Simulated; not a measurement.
One change: `Oc1ccsc1` becomes `Brc1ccsc1`.

PBE0-D4/def2-TZVP geometries, multiplicity 1. Each molecule was computed in one conformer, which needn't be the lowest.

Scalar relativity is left out up to krypton.

```
                                                                                  property  `Oc1ccsc1`
                                                   HOMO–LUMO gap (ωB97M-V/def2-TZVPP) / eV       10.20
                                                       LUMO energy (B3LYP/def2-TZVPP) / eV       -0.47
                                        size of the dipole moment (ωB97M-V/def2-TZVPP) / D        0.92
ideal-gas entropy at 298 K and 1 bar (rigid rotor, harmonic PBE0-D4/def2-TZVP) / J/(mol·K)         308
                                                      HOMO–LUMO gap (PBE0/def2-TZVPP) / eV        6.07
                                                     HOMO–LUMO gap (B3LYP/def2-TZVPP) / eV        5.66
```

(1) Give the same properties after the change, and the shifts. (Best estimate.)

Answers

(1) The program gave:
```json
{"property": "HOMO–LUMO gap (ωB97M-V/def2-TZVPP) / eV", "`Brc1ccsc1`": "10.28", "shift": "0.08"}
{"property": "LUMO energy (B3LYP/def2-TZVPP) / eV", "`Brc1ccsc1`": "-0.92", "shift": "-0.45"}
{"property": "size of the dipole moment (ωB97M-V/def2-TZVPP) / D", "`Brc1ccsc1`": "1.37", "shift": "0.45"}
{"property": "ideal-gas entropy at 298 K and 1 bar (rigid rotor, harmonic PBE0-D4/def2-TZVP) / J/(mol·K)", "`Brc1ccsc1`": "326", "shift": "18"}
{"property": "HOMO–LUMO gap (PBE0/def2-TZVPP) / eV", "`Brc1ccsc1`": "6.18", "shift": "0.11"}
{"property": "HOMO–LUMO gap (B3LYP/def2-TZVPP) / eV", "`Brc1ccsc1`": "5.76", "shift": "0.10"}
```

With PBE0 the HOMO falls by 0.57 eV and the LUMO falls by 0.47 eV, so the gap widens by about 0.10 eV. PBE moves the HOMO by -0.62 eV and ωB97M-V by -0.53 eV. The zero-point energy changes by -37.6 kJ/mol with -3 modes. Dipoles are sizes alone; their direction can turn.

B3LYP here is the variant with VWN-RPA as its local correlation; programs differ in this.

Spin–orbit coupling is left out; it splits and shifts lone-pair levels of the heavy atoms by tenths of an eV.

Positive LUMOs are unbound, so they and the gaps depend on the basis.

Wall times of runs on species here (9 to 10 atoms): PBE0-D4/def2-TZVPP single point (2 runs), 2.5 to 4.8 s each; B97M-V/def2-TZVPP single point (2 runs), 6 to 15 s each; wB97M-V/def2-TZVPP single point (2 runs), 9 to 17 s each; PBE0-D4/def2-TZVP relaxation (2 runs), 21 to 46 s each; PBE0-D4/def2-TZVP vibrational analysis (2 runs), 2.3 to 3.9 min each. They ran on 4 threads of Arm Neoverse V1 or Intel Xeon at 2.6 GHz. The hosts were shared, so the times are rough. The program was a development build.
